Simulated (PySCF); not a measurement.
Geometry (Å), atoms numbered from 1 in this order:
```xyz
22

In   -0.4545    0.0373   -1.1596
S    -0.5038    0.0187    1.6422
C     0.6758    1.3327    2.0104
C     0.5036   -1.4432    1.9575
H     1.5869    1.2180    1.4064
H     0.9216    1.3406    3.0818
H     0.1862    2.2795    1.7445
H     1.4171   -1.4271    1.3464
H     0.7585   -1.5141    3.0246
H    -0.1038   -2.3127    1.6711
C     1.7278    0.0669   -1.3495
H     1.9992   -0.0122   -2.4146
H     2.2014   -0.7841   -0.8340
H     2.1697    1.0001   -0.9669
C    -1.5396    1.9212   -1.3504
H    -1.9450    2.0382   -2.3676
H    -0.8836    2.7822   -1.1491
H    -2.3880    1.9541   -0.6494
C    -1.4809   -1.8790   -1.3671
H    -1.9131   -1.9749   -2.3756
H    -2.3065   -1.9621   -0.6432
H    -0.7930   -2.7250   -1.2149
```

Geometry: PBE0-D3(BJ)/def2-SVP; GIAO shifts from PySCF, gas phase, scalar relativity only through the core potential, averaged over equivalent atoms.

At KT2/pcSseg-1 (def2-TZVP on In) (234 basis functions, 110 s wall time on 1 thread of an Intel Xeon Platinum 8259CL, shared host):
```
                              atoms  δ (ppm)
                                 S2    -60.4
                              C3/C4     22.2
                        C11/C15/C19    -10.2
                 H5/H6/H7/H8/H9/H10     2.05
H12/H13/H14/H16/H17/H18/H20/H21/H22    -0.28
```

Shifts are taken against calculated references (same method and geometry level): CS2 for ³³S (σ = 518.69 ppm); ¹³C (σ = 183.22 ppm), ¹H (σ = 31.18 ppm) vs TMS.

Question: What do these become at PBE0/pcSseg-1 (def2-TZVP on In)?

Answer: 
```csv
atoms,δ at PBE0/pcSseg-1 (def2-TZVP on In),change
S2,-94.1,-33.7
C3/C4,21.2,-1.0
C11/C15/C19,-11.9,-1.7
H5/H6/H7/H8/H9/H10,2.00,-0.05
H12/H13/H14/H16/H17/H18/H20/H21/H22,-0.36,-0.08
```

Chemical shifts δ = σref − σ; CS2 for ³³S (495.66 ppm); ¹³C (184.41 ppm), ¹H (31.27 ppm) vs TMS, all at this level.

The largest change is at S2 (sulfur bonded to 2 C, In). Cost: 234 basis functions, 96 s wall time on 1 thread of an Intel Xeon Platinum 8259CL, shared host.

In is described by an effective core potential, so it has no shielding of its own here; spin–orbit effects on the atoms bonded to it, which can be large, are absent, and the values of these neighbours are rough.
